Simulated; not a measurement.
Sn, 50 electrons, occupied as [Kr] 4d10 5s2 5p1 4f1 (not the ground configuration).

All-electron calculation, Dirac Kohn-Sham, LDA (Slater exchange, VWN5 correlation), spin-unpolarised, spherical densities, finite nucleus; open shells are shared between the two j in proportion to 2j + 1; Fermi nuclear charge, rms radius 4.6519 fm. Program: a radial shooting solver on a logarithmic mesh with Libxc functionals.

Energy parts (eV):
total: -167983.920
kinetic: 176825.464
electron-nucleus: -407602.683
Hartree: 67137.554
exchange-correlation: -4344.255

Orbitals (lengths in bohr, moments of r in powers of bohr; <r^-3> diverges for s and p1/2; r(max) is where P^2 peaks):
\begin{tabular}{lrrrrrr}
orbital & occ. & eigenvalue (eV) & <r^4> & r(max) & <r^-3> & <r^2> \\ \hline
1s1/2 & 2 & -28965.61 & 3.417e-06 & 0.01879 & - & 0.001145 \\
2s1/2 & 2 & -4377.852 & 0.0005932 & 0.1063 & - & 0.01855 \\
2p1/2 & 2 & -4092.144 & 0.0003818 & 0.08180 & - & 0.01377 \\
2p3/2 & 4 & -3861.840 & 0.0004487 & 0.08633 & 4297 & 0.01508 \\
3s1/2 & 2 & -849.4343 & 0.02665 & 0.3081 & - & 0.1321 \\
3p1/2 & 2 & -733.1568 & 0.02582 & 0.2943 & - & 0.1268 \\
3p3/2 & 4 & -691.1109 & 0.02931 & 0.3046 & 799.4 & 0.1354 \\
3d3/2 & 4 & -484.7305 & 0.02501 & 0.2491 & 125.7 & 0.1162 \\
3d5/2 & 6 & -476.0414 & 0.02603 & 0.2520 & 117.3 & 0.1187 \\
4s1/2 & 2 & -139.8790 & 0.8599 & 0.7453 & - & 0.7587 \\
4p1/2 & 2 & -101.1317 & 1.141 & 0.7709 & - & 0.8564 \\
4p3/2 & 4 & -93.4770 & 1.313 & 0.7959 & 145.4 & 0.9176 \\
4d3/2 & 4 & -32.8183 & 3.685 & 0.8811 & 15.62 & 1.412 \\
4d5/2 & 6 & -31.7665 & 3.904 & 0.8910 & 14.39 & 1.451 \\
5s1/2 & 2 & -16.4139 & 55.41 & 1.976 & - & 5.978 \\
5p1/2 & 0.333333 & -9.1949 & 132.3 & 2.348 & - & 9.027 \\
5p3/2 & 0.666667 & -8.6010 & 153.4 & 2.443 & 11.23 & 9.727 \\
4f5/2 & 0.428571 & -0.4375 & 146100 & 16.13 & 0.0004178 & 326.1 \\
4f7/2 & 0.571429 & -0.4375 & 146100 & 16.13 & 0.0004176 & 326.1 \\
\end{tabular}

The highest occupied level is 4f7/2 at -0.437 eV. The electron density at the nucleus is 1.903e+05 e/bohr^3. The density falls to 0.001 e/bohr^3 at r = 4.20 bohr.

Time and hardware: the run behind this took 0.16 s (wall time) on one thread (processor not recorded).
